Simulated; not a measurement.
Species: Po4+. Configuration: [Kr] 4d10 4f14 5s2 5p5.5 5d10 6s2 6p0.5 (fractional occupations, a model configuration).

Calculated with a radial shooting solver on a logarithmic mesh with Libxc functionals: non-relativistic Kohn-Sham, HCTH/407, spin-polarised, spherical densities, point nucleus; open shells are filled with parallel spins first (spin-orbit coupling, left out, can overturn this in heavy ions); relativity is left out, which matters for an element this heavy.

Energy parts (hartree):
total: -20688.5349
kinetic: 20683.9530
electron-nucleus: -49064.6360
Hartree: 8081.3074
exchange-correlation: -389.1593

Orbitals (lengths in bohr, moments of r in powers of bohr):
| orbital | occ. | eigenvalue (hartree) | <r^2> |
|---|---|---|---|
| 1s up | 1 | -3054.253 | 0.0004338 |
| 1s down | 1 | -3054.249 | 0.0004338 |
| 2s up | 1 | -519.5887 | 0.006709 |
| 2s down | 1 | -519.5865 | 0.006709 |
| 2p up | 3 | -501.0766 | 0.004938 |
| 2p down | 3 | -501.0731 | 0.004938 |
| 3s up | 1 | -126.7128 | 0.04107 |
| 3s down | 1 | -126.7103 | 0.04107 |
| 3p up | 3 | -117.8262 | 0.03765 |
| 3p down | 3 | -117.8232 | 0.03765 |
| 3d up | 5 | -101.2131 | 0.02876 |
| 3d down | 5 | -101.2102 | 0.02876 |
| 4s up | 1 | -30.22058 | 0.1917 |
| 4s down | 1 | -30.21653 | 0.1917 |
| 4p up | 3 | -26.27133 | 0.1948 |
| 4p down | 3 | -26.26691 | 0.1947 |
| 4d up | 5 | -18.95374 | 0.1995 |
| 4d down | 5 | -18.94881 | 0.1994 |
| 4f up | 7 | -8.96370 | 0.2077 |
| 4f down | 7 | -8.95785 | 0.2075 |
| 5s up | 1 | -6.69206 | 0.8991 |
| 5s down | 1 | -6.66889 | 0.8998 |
| 5p up | 3 | -5.30899 | 1.018 |
| 5p down | 2.5 | -5.28667 | 1.019 |
| 5d up | 5 | -2.99908 | 1.438 |
| 5d down | 5 | -2.97862 | 1.437 |
| 6s up | 1 | -1.83671 | 4.628 |
| 6s down | 1 | -1.81031 | 4.708 |
| 6p up | 0.5 | -1.47385 | 5.798 |
| 6p down | 0 | -1.45235 | 6.003 |
| 6d up | 0 | -0.94444 | 9.931 |
| 6d down | 0 | -0.94412 | 9.971 |
| 5f up | 0 | -0.87324 | 5.709 |
| 5f down | 0 | -0.85820 | 5.954 |
| 7s up | 0 | -0.82314 | 17.79 |
| 7s down | 0 | -0.81957 | 15.65 |

The highest occupied level is 6p up at -40.105 eV. Virial ratio -V/T = 2.00022.

Timing: the calculation behind this took 0.27 s (wall time) on one thread (processor not recorded).
